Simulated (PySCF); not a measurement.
## At: ionisation energy

At [Xe] 4f14 5d10 6s2 6p5 (2P) → At⁺ [Xe] 4f14 5d10 6s2 6p4 (3P), as a difference of total energies. Computed with PySCF 2.14 in aug-cc-pwCVTZ-DK3 with one added diffuse shell each of s, d, f type (12s10p9d6f1g, 138 functions), with scalar relativity by spin-free X2C-1e. The calculations carry no spin-orbit coupling.

```tsv
method	ionisation energy (eV)
UHF	8.980
M06	9.849
BP86	10.117
```

Spin-orbit coupling is strong in these open shells (close to jj coupling). The scalar numbers leave it out and a first-order estimate fails, so it can dominate the gap to the real levels.

For comparison: 9.318 eV (measured; NIST Atomic Spectra Database, ionization energies).
